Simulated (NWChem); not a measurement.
System: C4H4F2O; SMILES FC(F)[C@@H]1C=CO1

The following NWChem deck was run.

```
start job
memory heap 200 mb stack 900 mb global 1100 mb
geometry units angstroms noautosym nocenter noautoz
  F     -1.143152    -1.680817     0.036954
  C     -0.035864    -0.962364     0.306622
  F      1.038683    -1.700919    -0.048070
  C     -0.031261     0.311695    -0.501231
  C      1.028652     1.328478    -0.178509
  C      0.017190     2.089451     0.267199
  O     -1.025918     1.234825     0.011463
  H      0.004353    -0.756823     1.390301
  H     -0.216025     0.083106    -1.563694
  H      2.107907     1.392110    -0.275036
  H     -0.159464     3.072846     0.708719
end
basis spherical
  * library def2-svp
end
dft
  xc pbe0
  iterations 150
end
cosmo
  do_cosmo_smd true
  solvent water
end
task dft energy
```

Parts of the log:

```
             Northwest Computational Chemistry Package (NWChem) 7.3.0
             --------------------------------------------------------

                             Geometry "geometry" -> ""
                             -------------------------

 Output coordinates in angstroms (scale by  1.889725989 to convert to a.u.)

  No.       Tag          Charge          X              Y              Z
 ---- ---------------- ---------- -------------- -------------- --------------
    1 F                    9.0000    -1.14315200    -1.68081700     0.03695400
    2 C                    6.0000    -0.03586400    -0.96236400     0.30662200
    3 F                    9.0000     1.03868300    -1.70091900    -0.04807000
    4 C                    6.0000    -0.03126100     0.31169500    -0.50123100
    5 C                    6.0000     1.02865200     1.32847800    -0.17850900
    6 C                    6.0000     0.01719000     2.08945100     0.26719900
    7 O                    8.0000    -1.02591800     1.23482500     0.01146300
    8 H                    1.0000     0.00435300    -0.75682300     1.39030100
    9 H                    1.0000    -0.21602500     0.08310600    -1.56369400
   10 H                    1.0000     2.10790700     1.39211000    -0.27503600
   11 H                    1.0000    -0.15946400     3.07284600     0.70871900

 Effective nuclear repulsion energy (a.u.)     310.4260390865

                                 NWChem DFT Module
                                 -----------------

 Summary of "ao basis" -> "ao basis" (spherical)
 ------------------------------------------------------------------------------
       Tag                 Description            Shells   Functions and Types
 ---------------- ------------------------------  ------  ---------------------
 F                          def2-svp                 6       14   3s2p1d
 C                          def2-svp                 6       14   3s2p1d
 O                          def2-svp                 6       14   3s2p1d
 H                          def2-svp                 3        5   2s1p

 in cosmo_initialize ...
 calling solv_data for solv:h2o

 solvent parameters
 solvname_short: h2o
 solvname_long:  water
 dielec:       78.4000
 dielecinf:     1.7769
 aqueous SMD model solvent descriptors
 dielec:       78.4000
 sola:          0.8200

          ---------------
          -cosmo- solvent
          ---------------
 Cosmo: York-Karplus, doi: 10.1021/jp992097l
 dielectric constant -eps-     =  78.40
 screen = (eps-1)/(eps    )    =   0.98724
 surface charge correction     = lagrangian

   van der Waals surface
 --------------------------

[...]

                                COSMO-SMD solvation results
                                ---------------------------

             internal energy in gas <Psi(g)|H|Psi(g)> =      -428.893670453240
         internal energy in solvent <Psi(s)|H|Psi(s)> =      -428.892330700157
                               delta internal energy  =         0.001339753083 (    0.84 kcal/mol)
   total free energy in solvent <Psi(s)|H+V/2|Psi(s)> =      -428.904239784829
 polarization energy contribution <Psi(s)|V/2|Psi(s)> =        -0.011909084672 (   -7.47 kcal/mol)
    total free energy in solvent including G(SMD-CDS) =      -428.897777245358
                       G(SMD-CDS) energy contribution =         0.006462539471 (    4.06 kcal/mol)
     1 M fixed-concentration free energy of solvation =        -0.004106792117 (   -2.58 kcal/mol)

                       DFT Final Molecular Orbital Analysis
                       ------------------------------------

 Vector   25  Occ=2.000000D+00  E=-3.674590D-01
              MO Center=  1.4D-02,  9.5D-01, -2.6D-01, r^2= 2.6D+00
   Bfn.  Coefficient  Atom+Function         Bfn.  Coefficient  Atom+Function
  ----- ------------  ---------------      ----- ------------  ---------------
    61     -0.260191   5 C  py               46      0.256338   4 C  px
    88     -0.250987   7 O  px               75      0.219356   6 C  py
   104     -0.211284   9 H  s                47      0.203251   4 C  py
    91     -0.190199   7 O  px              114      0.166507  11 H  s
    48      0.159695   4 C  pz               60     -0.159151   5 C  px

 Vector   26  Occ=2.000000D+00  E=-3.418273D-01
              MO Center= -1.7D-01, -2.8D-01,  4.3D-02, r^2= 3.0D+00
   Bfn.  Coefficient  Atom+Function         Bfn.  Coefficient  Atom+Function
  ----- ------------  ---------------      ----- ------------  ---------------
    20      0.270948   2 C  pz                6      0.239764   1 F  pz
    34      0.229480   3 F  pz               47      0.225526   4 C  py
    99      0.224705   8 H  s                48     -0.217209   4 C  pz
    90      0.206989   7 O  pz               19     -0.181669   2 C  py
     9     -0.173085   1 F  pz               45     -0.163720   4 C  s

 Vector   27  Occ=2.000000D+00  E=-2.565891D-01
              MO Center=  2.6D-01,  1.5D+00, -2.4D-02, r^2= 1.9D+00
   Bfn.  Coefficient  Atom+Function         Bfn.  Coefficient  Atom+Function
  ----- ------------  ---------------      ----- ------------  ---------------
    62      0.382273   5 C  pz               90     -0.331448   7 O  pz
    65      0.302639   5 C  pz               76      0.274937   6 C  pz
    93     -0.273084   7 O  pz               79      0.170189   6 C  pz
    61     -0.163654   5 C  py               89      0.140826   7 O  py
    64     -0.139214   5 C  py               92      0.130190   7 O  py

 Vector   28  Occ=0.000000D+00  E= 1.301961D-02
              MO Center=  3.4D-01,  1.6D+00,  2.7D-02, r^2= 2.4D+00
   Bfn.  Coefficient  Atom+Function         Bfn.  Coefficient  Atom+Function
  ----- ------------  ---------------      ----- ------------  ---------------
    79      0.585881   6 C  pz               65     -0.506313   5 C  pz
    76      0.429474   6 C  pz               62     -0.343819   5 C  pz
   105     -0.276842   9 H  s                78     -0.259313   6 C  py
    64      0.254413   5 C  py               93     -0.190196   7 O  pz
    75     -0.184527   6 C  py               90     -0.176822   7 O  pz

 Vector   29  Occ=0.000000D+00  E= 7.873208D-02
              MO Center= -8.5D-02,  3.4D-01, -1.4D-01, r^2= 3.2D+00
   Bfn.  Coefficient  Atom+Function         Bfn.  Coefficient  Atom+Function
  ----- ------------  ---------------      ----- ------------  ---------------
    87      0.805950   7 O  s                59     -0.703154   5 C  s
    49      0.586165   4 C  px               77      0.494702   6 C  px
    45      0.369468   4 C  s                21      0.332580   2 C  px
   105     -0.325739   9 H  s                50     -0.313524   4 C  py
    91      0.314546   7 O  px               46      0.310616   4 C  px

 Vector   30  Occ=0.000000D+00  E= 1.107172D-01
              MO Center=  4.0D-03, -2.6D-01,  3.9D-01, r^2= 5.4D+00
   Bfn.  Coefficient  Atom+Function         Bfn.  Coefficient  Atom+Function
  ----- ------------  ---------------      ----- ------------  ---------------
   100      1.499154   8 H  s               105     -1.125441   9 H  s
    17     -1.040224   2 C  s                45      0.566828   4 C  s
    23     -0.536139   2 C  pz               59      0.522139   5 C  s
    51     -0.433566   4 C  pz               50     -0.419677   4 C  py
    22     -0.394798   2 C  py               73      0.374680   6 C  s

     Multipole analysis of the density
     ---------------------------------

     L   x y z        total         alpha         beta         nuclear
     -   - - -        -----         -----         ----         -------
     0   0 0 0      0.000000    -27.000000    -27.000000     54.000000

     1   1 0 0      0.648708      1.778018      1.778018     -2.907328
     1   0 1 0      0.828327      0.567444      0.567444     -0.306561
     1   0 0 1      0.203074      0.463952      0.463952     -0.724831

     2   2 0 0    -30.776543    -88.185278    -88.185278    145.594012
     2   1 1 0      1.232488     -3.391114     -3.391114      8.014716
     2   1 0 1     -0.098518      4.090869      4.090869     -8.280256
     2   0 2 0    -28.197046   -225.767234   -225.767234    423.337422
     2   0 1 1      0.789050      0.176913      0.176913      0.435224
     2   0 0 2    -26.855439    -27.142755    -27.142755     27.430071
```

Level: PBE0/def2-SVP, SMD on the gas-phase geometry. Structure relaxed at the PBE0/def2-SVP level. Solvent: water.
